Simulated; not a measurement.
Cu(en)(ox) (C₄H₈CuN₂O₄), relaxed as a doublet with UKS r2SCAN-D4/def2-SVP, starting from the GFN2-xTB geometry. Force threshold 0.03 eV/Å.

Start:

```xyz
19

Cu   -0.617    0.170   -0.179
N     0.049   -1.403    1.075
C     1.482   -1.592    0.869
C     2.151   -0.218    0.781
N     1.511    0.543   -0.285
H    -0.150   -1.093    2.020
H    -0.477   -2.247    0.887
H     1.949   -2.180    1.669
H     1.618   -2.117   -0.078
H     1.992    0.317    1.719
H     3.230   -0.344    0.626
H     1.793    0.212   -1.202
H     1.701    1.535   -0.218
O    -1.929    1.640    0.259
C    -2.752    1.993   -0.573
O    -3.567    2.842   -0.737
C    -2.686    0.829   -2.003
O    -3.579    1.021   -2.763
O    -1.721    0.093   -1.867
```

```tsv
step	energy (eV)	largest force component (eV/Å)	SCF passes
1	-60062.7319	1.289	43
2	-60062.8390	0.465	35
3	-60062.8580	0.182	36
4	-60062.8710	0.129	33
5 (rejected)	-60062.8705	0.534	36
6	-60062.8829	0.250	33
7 (rejected)	-60062.8804	0.384	32
8	-60062.8922	0.202	32
9	-60062.8969	0.114	34
10	-60062.8984	0.152	35
11	-60062.9015	0.033	37
13	-60062.9030	0.069	34
15	-60062.9048	0.126	35
17	-60062.9056	0.230	33
19	-60062.9081	0.033	33
21	-60062.9112	0.184	37
23	-60062.9197	0.726	34
25	-60062.9950	0.813	42
27	-60063.3793	1.889	40
29	-60063.5401	0.308	33
31	-60063.5783	0.224	29
33	-60063.5873	0.052	26
35	-60063.5897	0.047	24
37	-60063.5898	0.011	27
```

Force components are those of the run's own axes.

End:

Cartesian coordinates in Å:
```
Cu -0.531 0.265 -0.270
N 0.007 -1.514 0.634
C 1.473 -1.575 0.697
C 2.013 -0.181 1.018
N 1.442 0.779 0.064
H -0.424 -1.548 1.561
H -0.411 -2.277 0.098
H 1.849 -2.308 1.433
H 1.840 -1.893 -0.293
H 1.688 0.116 2.029
H 3.117 -0.191 1.021
H 1.937 0.778 -0.831
H 1.457 1.744 0.397
O -0.970 1.940 -1.023
C -2.227 1.987 -1.406
O -2.752 2.956 -1.910
C -3.018 0.662 -1.157
O -4.184 0.550 -1.469
O -2.308 -0.288 -0.592
```

By distances, no bond broke or formed. The bond that changes most is C15–C17, from 1.84 to 1.56 Å (atoms count from 1).

The force fell under the threshold at step 12, but the optimiser went on and released 0.688 eV more. No frequencies were taken in this run, so the end may be a saddle point.

Hardware: 2 threads of AMD EPYC 7R13 on a shared host and a share (18 GiB) of an NVIDIA H100 80GB HBM3. Wall time 2.7 min, peak host memory 0.97 GiB.
